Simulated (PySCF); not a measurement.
**Trend along the sixth-period p block: MCl molecules**

CCSD(T) with triple-zeta basis sets in PySCF, for the lowest determinant that a PBE0 search found; no spin–orbit coupling. De refers to high-spin ground-configuration atoms.

| M | basis | reference, frozen orbitals | state (unpaired electrons) | Re (Å) | ωe (cm⁻¹) | De (eV) |
| --- | --- | --- | --- | --- | --- | --- |
| Tl | x2c-TZVPPall | RHF, 39 | singlet (closed shell) | 2.508 | 286 | 4.23 |
| Pb | x2c-TZVPPall | UHF, 39 | doublet (π ↑) | 2.466 | 318 | 3.54 |
| Bi | x2c-TZVPPall | UHF, 39 | triplet (π ↑↑) | 2.443 | 338 | 2.73 |
| At | def2-TZVPP | RHF, 9 | singlet (closed shell) | 2.426 | 356 | 2.14 |

(1) By what factor does the harmonic wavenumber vary along the series?

The rows differ in basis set, which adds steps of its own.

Relativity is treated differently too: Tl spin-free X2C; Pb spin-free X2C; Bi spin-free X2C; At scalar-relativistic core potentials.

The state changes along the series, so neighbouring rows are not always alike in their bonding.

Correlated steps freeze the inner cores (9 to 39 orbitals); shallow outer-core shells are correlated. These are scalar-relativistic numbers at best; spin–orbit coupling would shift them, the dissociation energy most. Where the molecule has an RHF reference, its open-shell atoms are computed with UHF. States were picked by a PBE0 search and need not be the measured ground states.

## Answers

(1) At CCSD(T) it runs from 286 cm⁻¹ (TlCl) to 356 cm⁻¹ (AtCl), a factor of 1.24.
